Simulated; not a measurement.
All-electron atom: the francium ion Fr2+ in [Hg] 6p4 6d1 (not the ground configuration). All-electron calculation, Dirac Kohn-Sham, XLYP, spin-unpolarised, spherical densities, finite nucleus; open shells are shared between the two j in proportion to 2j + 1; Fermi nuclear charge, rms radius 5.6951 fm. Program: a radial shooting solver on a logarithmic mesh with Libxc functionals.

Spin-orbit splittings of the eigenvalues, e(l+1/2) - e(l-1/2), with zeta = 2 splitting/(2l+1) and mean radii in bohr:

shell  occ.  splitting (eV)  zeta (eV)  <r> j=l-1/2  <r> j=l+1/2
2p        6            2910       1940      0.05010      0.05966
3p        6           660.2      440.1       0.1506       0.1679
3d       10           137.6      55.04       0.1453       0.1505
4p        6           167.0      111.4       0.3495       0.3850
4d       10           31.08      12.43       0.3850       0.3960
4f       14           7.622      2.178       0.3944       0.4001
5p        6           35.87      23.91       0.7888       0.8712
5d       10           5.000      2.000        1.013        1.045
5f        0          0.2083    0.05952        2.526        2.608
6p        4           5.294      3.530        1.955        2.187
6d        1          0.4117     0.1647        3.202        3.302
7p        0          0.9470     0.6313        4.692        5.096

The calculation behind this took 0.21 s of wall time on one thread (processor not recorded).
